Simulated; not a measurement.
Gas-phase electronic energies from the program, PBE0-D4/def2-TZVP geometries. CCSD(T)/CBS adds triple-zeta CCSD(T) − MP2 to the extrapolated MP2 energy (def2 sets, frozen cores). Double bonds are as drawn, so ΔE can hold a change between cis and trans. Functionals use def2-TZVPP. HSE06 is defined as in plane-wave codes. For Ga outer-core shells are correlated without core-valence functions, which leaves a few kJ/mol of doubt a bond. Scalar relativity is left out up to krypton. Each species was taken in one conformer, which may not be the lowest.

Reaction (substitution at a C–C bond): `C/C(F)=C/CF` + `[SH][GaH][Cl]` → `C[S][GaH][Cl]` + `F/C=C\CF`

| level | ΔE (kJ/mol) |
| --- | --- |
| B97M-V | 45.3 |
| HSE06-D4 | 40.4 |
| PBE | 38.9 |
| BLYP | 38.0 |
| PBE0 | 42.1 |
| LC-ωPBE | 44.6 |
| CCSD/def2-SVP | 51.8 |
| MP2/def2-QZVPP | 39.5 |

Problem. What does CCSD(T)/CBS give? (Estimate.)

Solution. The program gave: +38.6 kJ/mol. The listed levels differ from it by 6.7, 1.8, 0.3, -0.6, 3.5, 6.0, 13.2, 0.9 kJ/mol.

Largest T1 diagnostic among the species: 0.012.

From PBE to PBE0 (25 % exact exchange), in def2-TZVPP and without D4, ΔE moves by +3.1 kJ/mol. In def2-TZVPP, CCSD(T) changes the Hartree–Fock value by −4.1 kJ/mol (the triples alone add −1.6 kJ/mol) and MP2 changes it by −4.5 kJ/mol. Leaving LDA and LC-ωPBE aside and taking each functional with its dispersion term where it has one, the values, not all of them listed here, spread over 11.1 kJ/mol, from BLYP-D4 to B97M-V. LDA lies +6.8 kJ/mol from PBE without D4.

CCSD(T)/CBS has its own doubt, a few kJ/mol and more with outer-core shells, so smaller differences from it don't rank the levels.

Wall times of runs on species here (5 to 12 atoms): BLYP-D4/def2-TZVPP single point (4 runs), 1.8 to 3.6 s each on 2 to 4 threads; HSE06-D4/def2-TZVPP single point, 4.2 s on 2 threads; MP2/def2-QZVPP single point (3 runs), 20 to 33 s each on 2 to 4 threads; PBE0-D4/def2-TZVP vibrational analysis (4 runs), 86 s to 3.1 min each on 2 to 4 threads. The processor was Arm Neoverse V1 (where recorded). Some hosts were shared, so the times are rough. The program was a development build.
